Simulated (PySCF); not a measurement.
Cn(100+) (copernicium, charge +100): Hartree-Fock from Schrödinger to Dirac-Coulomb-Breit

Occupied: 1s1/2, 2s1/2, 2p1/2, 2p3/2, 3s1/2. Hartree-Fock calculated with PySCF 2.14 in an even-tempered Gaussian basis (15 s from 23 bohr⁻², ratio 2.7; 14 p from 27 bohr⁻², ratio 2.7), Gaussian nucleus throughout. NR is non-relativistic, sf-X2C the spin-free one-electron X2C Hamiltonian, X2C adds the bare one-electron spin-orbit term, X2C-SNSO screens it by Boettger's factors, DC is four-component Dirac-Coulomb, and the Gaunt and Breit terms are added at first order (total energies over the DC spinors, levels after relaxing the spinors in that mean field). QED terms are absent. Levels marked empty are virtual spinors of this ion; the basis has s and p functions only, so 3d, which can lie below the n = 4 levels, is absent.

| Hamiltonian | E (hartree) | E − E(DC) (hartree) | CPU seconds |
| --- | --- | --- | --- |
| NR | -25314.3906 | 5655.4182 | 0.24 |
| sf-X2C | -30651.9035 | 317.9053 | 0.18 |
| X2C | -30946.2208 | 23.5880 | 0.18 |
| X2C-SNSO | -30932.9186 | 36.8902 | 0.18 |
| DC | -30969.8088 | 0.0000 | 8 |
| DC+Gaunt | -30906.4526 | 63.3562 | 13 |
| DC+Breit | -30911.4747 | 58.3341 | 36 |

```json
{"level (eV)": "1s1/2", "NR": "-162858.8", "sf-X2C": "-203980.6", "X2C": "-203737.5", "X2C-SNSO": "-203748.6", "DC": "-204209.8", "DC+Gaunt": "-203189.6", "DC+Breit": "-203250.1"}
{"level (eV)": "2s1/2", "NR": "-37924.9", "sf-X2C": "-50421.6", "X2C": "-50358.6", "X2C-SNSO": "-50361.3", "DC": "-50453.8", "DC+Gaunt": "-50316.9", "DC+Breit": "-50329.8"}
{"level (eV)": "2p1/2", "NR": "-37311.8", "sf-X2C": "-40809.5", "X2C": "-49668.0", "X2C-SNSO": "-49413.0", "DC": "-49530.9", "DC+Gaunt": "-49301.1", "DC+Breit": "-49316.9"}
{"level (eV)": "2p3/2", "NR": "-37311.8", "sf-X2C": "-40809.5", "X2C": "-38329.1", "X2C-SNSO": "-38368.4", "DC": "-38412.4", "DC+Gaunt": "-38296.3", "DC+Breit": "-38313.6"}
{"level (eV)": "3s1/2", "NR": "-16195.8", "sf-X2C": "-20149.1", "X2C": "-20137.2", "X2C-SNSO": "-20137.7", "DC": "-20160.4", "DC+Gaunt": "-20122.9", "DC+Breit": "-20127.7"}
{"level (eV)": "3p1/2 (empty)", "NR": "-15826.6", "sf-X2C": "-17272.3", "X2C": "-19686.5", "X2C-SNSO": "-19619.9", "DC": "-19651.5", "DC+Gaunt": "-19593.2", "DC+Breit": "-19599.2"}
{"level (eV)": "3p3/2 (empty)", "NR": "-15826.6", "sf-X2C": "-17272.3", "X2C": "-16561.1", "X2C-SNSO": "-16572.5", "DC": "-16582.7", "DC+Gaunt": "-16552.1", "DC+Breit": "-16558.3"}
{"level (eV)": "4s1/2 (empty)", "NR": "-8856.7", "sf-X2C": "-10448.4", "X2C": "-10443.8", "X2C-SNSO": "-10444.0", "DC": "-10452.4", "DC+Gaunt": "-10438.7", "DC+Breit": "-10440.7"}
```

```tsv
interval (eV)	X2C	X2C-SNSO	DC	DC+Gaunt	DC+Breit
2p3/2 − 2p1/2	11340	11040	11120	11000	11000
3p3/2 − 3p1/2	3125	3047	3069	3041	3041
```

Weight of the small component: 1s1/2 0.206, 2s1/2 0.0517, 2p1/2 0.0521, 2p3/2 0.0399, 3s1/2 0.0203, 3p1/2 0.0201, 3p3/2 0.0168, 4s1/2 0.0100.

The whole ladder took 60 s of wall time on 1 thread of Neoverse-V2 (shared host), launched as `OMP_NUM_THREADS=1 python relrun3.py TASK.json OUT` (a driver that calls PySCF for each Hamiltonian).
